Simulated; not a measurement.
`[CH3][Sc]([F])[Cl]` + H₂O → `[OH][Sc]([F])[Cl]` + CH₄ at 400 K and 1 bar (formal hydrolysis of the Sc–C bond).

Computed with an electronic-structure code on PBE0-D4/def2-TZVP structures; ΔE is electronic, products minus reactants. CCSD(T)/CBS adds triple-zeta CCSD(T) − MP2 to the extrapolated MP2 energy (def2 sets, frozen cores). This one scheme is used for every species. For Sc outer-core shells are correlated without core-valence functions, which leaves a few kJ/mol of doubt a bond. Scalar relativity is left out up to krypton. Each species was taken in one conformer, which may not be the lowest.

| species | CCSD(T)/CBS energy (Eh) | H − E (kJ/mol) | S (J/(mol·K)) |
| --- | --- | --- | --- |
| `[CH3][Sc]([F])[Cl]` | -1359.76982 | 127.1 | 401.5 |
| H₂O | -76.37941 | 69.8 | 198.6 |
| `[OH][Sc]([F])[Cl]` | -1395.76221 | 68.8 | 364.5 |
| CH₄ | -40.46206 | 131.3 | 197.2 |

H − E and S are ideal-gas, rigid-rotor, harmonic terms from PBE0-D4/def2-TZVP, for one conformer and one mirror image of each species. 1 Eh = 2625.50 kJ/mol, R = 8.31446 J/(mol·K).

Question: By hand: ΔE, ΔH, ΔS and ΔG.

Answer: ΔE = (-1395.76221) + (-40.46206) − (-1359.76982) − (-76.37941) = -0.07504 Eh = -197.0 kJ/mol. Δ(H − E) = 68.8 + 131.3 − 127.1 − 69.8 = 3.2, so ΔH = -193.8 kJ/mol. ΔS = 364.5 + 197.2 − 401.5 − 198.6 = -38.4 J/(mol·K). ΔG = -193.8 − 400 × (-38.4)/1000 = -178.4 kJ/mol.

Question: By hand: the equilibrium constant, and the temperature at which ΔG would vanish if ΔH and ΔS stayed fixed.

Answer: log₁₀ K = −ΔG/(RT ln 10) = 23.3. ΔG = 0 at ΔH/ΔS = 5047 K, far beyond where these terms or the molecules hold.

ΔH outweighs TΔS. A doubt of 5 kJ/mol in ΔE shifts log₁₀ K by 0.7 here. Other conformers and mirror images would add mixing entropy, several J/(mol·K) or more a flexible species. Modes under 60 cm⁻¹, often nearly free rotors, make the harmonic entropy too high. These are equilibria of isolated gas molecules and say nothing of rates. Largest T1 diagnostic: 0.016 (customary marks: 0.02 for closed shells, 0.045 for open ones).

Wall times of runs on species here (3 to 7 atoms): PBE0-D4/def2-TZVP relaxation (4 runs), 0.8 to 26 s each; PBE0-D4/def2-TZVP vibrational analysis (4 runs), 0.8 to 77 s each. They ran on 2 to 4 threads (processor not recorded). The program was a development build.
